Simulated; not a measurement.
One composition, many first guesses: Hf3O. Multiplicity 1 throughout.

The numbers are results of PBE0-D3(BJ)/def2-TZVP with def2 ECPs, restricted, not measurements.

|  | start | first stationary point | final structure | point group | ΔE (kcal/mol) |
|---|---|---|---|---|---|
| A | rhombus, atoms in the order O-Hf-Hf-Hf | probably a shallow saddle point (C2v; mode on O/Hf; against the end: Hf–Hf 2.70/3.95 against 2.64/2.77/3.95 Å) | planar, 6 bonds (3 Hf with 3 neighbours, 1 O with 3 neighbours); against C: Hf–Hf 2.64/2.77/3.95 against 2.63/2.79/2.86 Å; Hf–O 1.97/2.02/2.12 against 1.91/2.03/2.48 Å; sorted bond angles differing by up to 71°; Hf–Hf–Hf–O torsions 0/180° against 48/54/81° | Cs | 43.3 |
| B | centred triangle, atoms in the order Hf-Hf-O-Hf | minimum | three-dimensional, 6 bonds (3 Hf with 3 neighbours, 1 O with 3 neighbours) | C1 | 20.5 |
| C | tetrahedron, atoms in the order Hf-Hf-Hf-O | first-order saddle (Cs; mode on O; against the end: Hf–O 1.91/2.20 against 1.91/2.03/2.48 Å; sorted bond angles differing by up to 9°; Hf–Hf–Hf–O torsions 49/65° against 48/54/81°) | three-dimensional, 6 bonds (3 Hf with 3 neighbours, 1 O with 3 neighbours) | C1 | 20.5 |
| D | planar ring, atoms in the order Hf-Hf-Hf-O | first-order saddle (C2v; mode on O; against the end: Hf–Hf 2.76/2.85 against 2.73/2.78 Å; Hf–Hf–Hf–O torsions 0/180° against 26/141°) | three-dimensional, 5 bonds (1 Hf with 2 neighbours, 2 Hf with 3 neighbours, 1 O with 2 neighbours) | Cs | 0.0 |
| E | zigzag chain, atoms in the order Hf-Hf-Hf-O | minimum | three-dimensional, 5 bonds (1 Hf with 2 neighbours, 2 Hf with 3 neighbours, 1 O with 2 neighbours) | Cs | 0.0 |
| F | centred triangle, atoms in the order Hf-O-Hf-Hf | minimum | three-dimensional, 6 bonds (3 Hf with 3 neighbours, 1 O with 3 neighbours) | C1 | 20.5 |
| G | planar ring, atoms in the order Hf-Hf-Hf-O | first-order saddle (C2v; mode on O; against the end: Hf–Hf 2.76/2.85 against 2.73/2.78 Å; Hf–Hf–Hf–O torsions 0/180° against 26/141°) | three-dimensional, 5 bonds (1 Hf with 2 neighbours, 2 Hf with 3 neighbours, 1 O with 2 neighbours) | Cs | 0.0 |
| H | zigzag chain, atoms in the order O-Hf-Hf-Hf | minimum | three-dimensional, 5 bonds (1 Hf with 2 neighbours, 2 Hf with 3 neighbours, 1 O with 2 neighbours) | Cs | 0.0 |
| I | linear chain, atoms in the order Hf-Hf-O-Hf | first-order saddle (C∞v; mode on O) | three-dimensional, 5 bonds (1 Hf with 2 neighbours, 2 Hf with 3 neighbours, 1 O with 2 neighbours) | Cs | 0.0 |
| J | rhombus, atoms in the order Hf-O-Hf-Hf | first-order saddle (C2v; mode on O; against the end: Hf–Hf 2.76/2.85 against 2.73/2.78 Å; Hf–Hf–Hf–O torsions 0/180° against 26/141°) | three-dimensional, 5 bonds (1 Hf with 2 neighbours, 2 Hf with 3 neighbours, 1 O with 2 neighbours) | Cs | 0.0 |

A symmetric start tends to keep its symmetry and may stop on a saddle point; such points were followed down their imaginary modes. ΔE is the electronic energy of the final structure above the lowest one found. Bonds are judged by distance (1.2 times the sum of covalent radii, 1.32 for bridging hydrogen, 1.5 where pieces are held stiffly; atoms across a flat four-ring of two O, N, S or halogen bridges, and doubly bridged s-block atoms, are not joined). An optimiser finds the nearest stationary point, so a lower structure may exist.
Spin–orbit coupling is left out, which matters for heavy atoms. The multiplicity was held at 1; other spin states were not compared, and one may lie lower.
B, E, F, H: The run left the plane of its flat start without a push: numerical noise or an electronic solution of lower symmetry broke it.
I: Runs at its linear first point give bends that are not degenerate, as for one component of a Π or Δ state.
